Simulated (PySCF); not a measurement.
CH3FO2Si. Atoms are numbered in the order given.

```xyz
8

O     -0.8972     1.7898     0.0000
C     -0.0396     0.9427     0.0000
O      1.2655     1.2130     0.0000
Si    -0.5607    -0.8984     0.0000
F      0.7212    -1.8919     0.0000
H      1.3574     2.1829     0.0000
H     -1.3534    -1.1287     1.2339
H     -1.3534    -1.1287    -1.2339
```

Geometry optimised at PBE0-D3(BJ)/def2-SVP. The structure was generated by enumeration, and PubChem lists no compound with its InChIKey, so it may never have been made. Other conformers were not sampled.

Computed with PBE/def2-TZVP (PySCF).

ESP charges are fitted to the potential on shells at 1.4 to 2.0 van der Waals radii. Atomic charges (e):

```
atom    IAO  meta-Löwdin  ESP fit  Mulliken
----  -----  -----------  -------  --------
O1    -0.42        -0.41    -0.47     -0.25
C2     0.24         0.27     0.50      0.11
O3    -0.44        -0.42    -0.51     -0.30
Si4    1.00         0.85     0.40      0.45
F5    -0.51        -0.48    -0.23     -0.28
H6     0.36         0.35     0.42      0.30
H7    -0.12        -0.08    -0.05     -0.02
H8    -0.12        -0.08    -0.05     -0.02
```

Computed Mayer and Wiberg (Löwdin basis) orders of the bonds:
| bond | Mayer | Wiberg |
|---|---|---|
| O1–C2 | 1.97 | 2.70 |
| C2–O3 | 1.24 | 1.88 |
| C2–Si4 | 0.90 | 1.03 |
| Si4–F5 | 1.14 | 1.75 |
| O3–H6 | 0.85 | 0.95 |
| Si4–H7 | 0.93 | 0.93 |
| Si4–H8 | 0.93 | 0.93 |
